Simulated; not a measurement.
Reaction (formal hydrolysis of a C–Al bond): `[CH3][AlH][CH2]N[SiH3]` + H₂O → `OCN[SiH3]` + `[CH3][AlH2]`

Calculated with an electronic-structure code (gas phase, PBE0-D4/def2-TZVP geometries, no zero-point term in ΔE). CCSD(T)/CBS is the MP2 limit (def2-TZVPP, def2-QZVPP) plus CCSD(T) − MP2 in def2-TZVPP, frozen cores. This one scheme is used for every species. DFT in def2-TZVPP. B3LYP here is the variant with VWN-RPA as its local correlation; programs differ in this. HSE06 is defined as in plane-wave codes. Each species was taken in one conformer, which may not be the lowest.

```json
{"level": "LDA (SPW92)", "ΔE (kJ/mol)": "54.8", "difference from CCSD(T)/CBS": "-3.2"}
{"level": "PBE-D4", "ΔE (kJ/mol)": "55.5", "difference from CCSD(T)/CBS": "-2.5"}
{"level": "revPBE-D4", "ΔE (kJ/mol)": "54.7", "difference from CCSD(T)/CBS": "-3.3"}
{"level": "BLYP-D4", "ΔE (kJ/mol)": "46.8", "difference from CCSD(T)/CBS": "-11.2"}
{"level": "r2SCAN-D4", "ΔE (kJ/mol)": "53.0", "difference from CCSD(T)/CBS": "-5.0"}
{"level": "B97M-V", "ΔE (kJ/mol)": "39.2", "difference from CCSD(T)/CBS": "-18.8"}
{"level": "PBE0-D4", "ΔE (kJ/mol)": "55.0", "difference from CCSD(T)/CBS": "-3.0"}
{"level": "B3LYP-D4", "ΔE (kJ/mol)": "47.1", "difference from CCSD(T)/CBS": "-10.9"}
{"level": "r2SCANh-D4", "ΔE (kJ/mol)": "53.2", "difference from CCSD(T)/CBS": "-4.8"}
{"level": "r2SCAN0-D4", "ΔE (kJ/mol)": "53.2", "difference from CCSD(T)/CBS": "-4.8"}
{"level": "HSE06-D4", "ΔE (kJ/mol)": "55.0", "difference from CCSD(T)/CBS": "-3.0"}
{"level": "BHLYP-D4", "ΔE (kJ/mol)": "44.6", "difference from CCSD(T)/CBS": "-13.4"}
{"level": "CAM-B3LYP-D4", "ΔE (kJ/mol)": "41.8", "difference from CCSD(T)/CBS": "-16.2"}
{"level": "ωB97X-V", "ΔE (kJ/mol)": "44.4", "difference from CCSD(T)/CBS": "-13.6"}
{"level": "ωB97M-V", "ΔE (kJ/mol)": "52.0", "difference from CCSD(T)/CBS": "-6.0"}
{"level": "PBE-QIDH", "ΔE (kJ/mol)": "52.6", "difference from CCSD(T)/CBS": "-5.4"}
{"level": "PBE", "ΔE (kJ/mol)": "47.9", "difference from CCSD(T)/CBS": "-10.1"}
{"level": "revPBE", "ΔE (kJ/mol)": "43.3", "difference from CCSD(T)/CBS": "-14.7"}
{"level": "BLYP", "ΔE (kJ/mol)": "32.7", "difference from CCSD(T)/CBS": "-25.3"}
{"level": "r2SCAN", "ΔE (kJ/mol)": "50.8", "difference from CCSD(T)/CBS": "-7.2"}
{"level": "PBE0", "ΔE (kJ/mol)": "48.1", "difference from CCSD(T)/CBS": "-9.9"}
{"level": "B3LYP", "ΔE (kJ/mol)": "35.1", "difference from CCSD(T)/CBS": "-22.9"}
{"level": "r2SCANh", "ΔE (kJ/mol)": "50.7", "difference from CCSD(T)/CBS": "-7.3"}
{"level": "r2SCAN0", "ΔE (kJ/mol)": "50.4", "difference from CCSD(T)/CBS": "-7.6"}
{"level": "HSE06", "ΔE (kJ/mol)": "48.3", "difference from CCSD(T)/CBS": "-9.7"}
{"level": "BHLYP", "ΔE (kJ/mol)": "32.6", "difference from CCSD(T)/CBS": "-25.4"}
{"level": "CAM-B3LYP", "ΔE (kJ/mol)": "34.4", "difference from CCSD(T)/CBS": "-23.6"}
{"level": "LC-ωPBE", "ΔE (kJ/mol)": "48.6", "difference from CCSD(T)/CBS": "-9.4"}
{"level": "RPA@PBE/def2-TZVPP", "ΔE (kJ/mol)": "43.9", "difference from CCSD(T)/CBS": "-14.1"}
{"level": "HF/def2-SVP", "ΔE (kJ/mol)": "-1.1", "difference from CCSD(T)/CBS": "-59.1"}
{"level": "MP2/def2-SVP", "ΔE (kJ/mol)": "32.2", "difference from CCSD(T)/CBS": "-25.8"}
{"level": "CCSD/def2-SVP", "ΔE (kJ/mol)": "24.7", "difference from CCSD(T)/CBS": "-33.3"}
{"level": "HF/def2-TZVPP", "ΔE (kJ/mol)": "15.0", "difference from CCSD(T)/CBS": "-43.0"}
{"level": "MP2/def2-TZVPP", "ΔE (kJ/mol)": "57.8", "difference from CCSD(T)/CBS": "-0.2"}
{"level": "CCSD/def2-TZVPP", "ΔE (kJ/mol)": "46.9", "difference from CCSD(T)/CBS": "-11.1"}
{"level": "CCSD(T)/def2-TZVPP", "ΔE (kJ/mol)": "51.0", "difference from CCSD(T)/CBS": "-7.0"}
{"level": "HF/def2-QZVPP", "ΔE (kJ/mol)": "16.0", "difference from CCSD(T)/CBS": "-42.0"}
{"level": "MP2/def2-QZVPP", "ΔE (kJ/mol)": "62.2", "difference from CCSD(T)/CBS": "4.2"}
{"level": "HF/CBS(def2)", "ΔE (kJ/mol)": "16.2", "difference from CCSD(T)/CBS": "-41.8"}
{"level": "MP2/CBS(def2)", "ΔE (kJ/mol)": "64.9", "difference from CCSD(T)/CBS": "6.9"}
{"level": "CCSD(T)/CBS", "ΔE (kJ/mol)": "58.0", "difference from CCSD(T)/CBS": "0"}
```

Largest T1 diagnostic among the species: 0.011.

At CCSD(T), def2-SVP lies −31.1 kJ/mol from the extrapolated value and def2-TZVPP −7.0 kJ/mol. In def2-TZVPP, CCSD(T) changes the Hartree–Fock value by +36.0 kJ/mol (the triples alone add +4.0 kJ/mol) and MP2 changes it by +42.8 kJ/mol. The D4 term adds +12.0 kJ/mol with B3LYP and +6.9 kJ/mol with PBE0; it sums over pairs of atoms, weighted by their polarisabilities, and B3LYP, whose exchange is more repulsive, gets the larger term.

CCSD(T)/CBS has its own doubt, a few kJ/mol and more with outer-core shells, so smaller differences from it don't rank the levels.

Wall times of runs on species here (3 to 15 atoms): HSE06-D4/def2-TZVPP single point, 1.6 s on 2 threads; PBE0-D4/def2-TZVPP single point (4 runs), 0.2 to 4.8 s each on 2 to 4 threads; B3LYP-D4/def2-TZVPP single point (4 runs), 0.25 to 8 s each on 2 to 4 threads; r2SCAN-D4/def2-TZVPP single point (4 runs), 0.45 to 6.5 s each on 2 to 4 threads; PBE0-D4/def2-TZVP relaxation (4 runs), 0.8 to 43 s each on 2 to 4 threads; CCSD(T)/def2-TZVPP single point (4 runs), 0.3 s to 9.2 min each on 2 to 4 threads. The processor was Intel Xeon Platinum 8175M (where recorded). Some hosts were shared, and the program was a development build.
